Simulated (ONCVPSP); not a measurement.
**Lr: one change to an ONCV potential, before and after**

```
Element                 : lawrencium (Lr)
Generator               : ONCVPSP 4.0.1
Type                    : optimised norm-conserving Vanderbilt (ONCV)
Functional              : PBE
Relativity              : fully relativistic
Frozen core             : [Xe] 4f14 5d10
Valence charge          : 25
Reference configuration : 5f14 6s2 6p6 7s2 7p0.75 (charge +0.25)
Partial waves           : 6s+7s: rc 2.15 bohr, ncon 4, nbas 8, qcut 6.8 1/bohr, 2 projectors; 6p+7p: rc 2.80 bohr, ncon 4, nbas 9, qcut 3.9 1/bohr, 2 projectors; d scattering state at 0.32 Ha: rc 2.80 bohr, ncon 3, nbas 7, qcut 2.9 1/bohr, 2 projectors, debl 4 Ha; 5f: rc 0.95 bohr, ncon 4, nbas 7, qcut 11.2 1/bohr, 2 projectors, debl 1.6 Ha
Local potential         : polynomial inside 0.75 bohr (lpopt 5, dvloc0 2 Ha)
Core correction         : Teter function, fcfact 3.25, rcfact 1.4
```

Open shells are filled in proportion to 2j + 1.

In the d channel the program set the typed energies aside and used -0.139, 3.861 Ha (j = l + 1/2; the other j can differ).

All-electron outer shells of the reference configuration (PBE, scalar-relativistic, ld1.x):

```
shell  level (eV)  outermost node (bohr)  outermost maximum (bohr)
   5d     -161.82                   0.36                      0.64
   6s      -74.90                   0.62                      1.07
   6p      -33.56                   0.72                      1.32
   5f      -15.54                   0.35                      0.76
   7s       -7.71                   1.40                      2.83
   7p       -2.84                   1.84                      4.17
```

Change: core correction Teter function, fcfact 3.25, rcfact 1.72.

Cutoffs: the cutoffs (Ha) at which the residual kinetic energy of the hardest occupied pseudo-wave falls to 1 and 0.1 mHa per electron; they do not see the model core or the augmentation charge, which bear on the density cutoff. Errors are all-electron minus pseudo energies relative to the spin-unpolarised reference configuration.

Problem. What does the change do?

Solution. The potential gets neither clearly harder nor softer (212 Ha and 242 Ha → 212 Ha and 242 Ha); both files keep a bound ghost (d, p, s); of the 4 tests that both files solve, the error grows in 2 and shrinks in 0 by more than 15 % and 0.3 meV (median size 1.2 → 1.8 meV). A model core, the more so a compact one, raises the density cutoff, which this test does not measure.

| quantity | base | changed |
| --- | --- | --- |
| cutoff, loose | 212 Ha | 212 Ha |
| cutoff, tight | 242 Ha | 242 Ha |
| bound ghosts | s, p3/2, d5/2, p1/2, d3/2 | s, p3/2, d5/2, p1/2, d3/2 |
| GHOST(+) flags under 300 eV | s at 80.8 eV, d5/2 at 116.6 eV, d3/2 at 120.2 eV, d5/2 at 188.3 eV, f7/2 at 255.8 eV | s at 80.8 eV, d5/2 at 116.6 eV, d3/2 at 120.2 eV, d5/2 at 188.3 eV, f7/2 at 255.8 eV |
| error for 5f14 6s2 6p6 7s2 7p1, meV [ΔE -0.62 eV] | 0.0 | 0.0 |
| error for 5f14 6s2 6p6 7s2 7p0, meV [ΔE 3.39 eV] | -0.1 | -0.1 |
| error for 5f14 6s2 6p6 7s1 7p0, meV [ΔE 18.21 eV] | -2.3 | -3.4 |
| error for 5f14 6s2 6p6 7s0 7p3, meV [ΔE 9.05 eV] | -5.2 | -9.7 |
| s: phases at 2.18 bohr within 0.05 rad from the reference energy up to (Ha; the scan ends near 5) | 2.6 | 2.6 |
| p3/2: phases at 2.84 bohr within 0.05 rad from the reference energy up to (Ha; the scan ends near 5) | 3.1 | 3.1 |
| p1/2: phases at 2.84 bohr within 0.05 rad from the reference energy up to (Ha; the scan ends near 5) | 2.6 | 2.6 |
| d5/2: phases at 2.84 bohr within 0.05 rad from the reference energy up to (Ha; the scan ends near 5) | 0.0 | 0.0 |
| d3/2: phases at 2.84 bohr within 0.05 rad from the reference energy up to (Ha; the scan ends near 5) | -0.0 | -0.0 |
| f7/2: phases at 0.96 bohr within 0.05 rad from the reference energy up to (Ha; the scan ends near 5) | to the end of the scan | to the end of the scan |
| f5/2: phases at 0.96 bohr within 0.05 rad from the reference energy up to (Ha; the scan ends near 5) | to the end of the scan | to the end of the scan |
| rms error of d²Exc/dni dnj with the model core, mHa | 2.85 | 1.86 |

 A true bound ghost makes a file unfit for plane-wave use even where its test errors are small: the radial tests pick states by their node count and pass the ghost by.

Of two timed runs behind this, the shorter took 13 s of wall time and the longer 14 s, on one thread (processor not recorded).
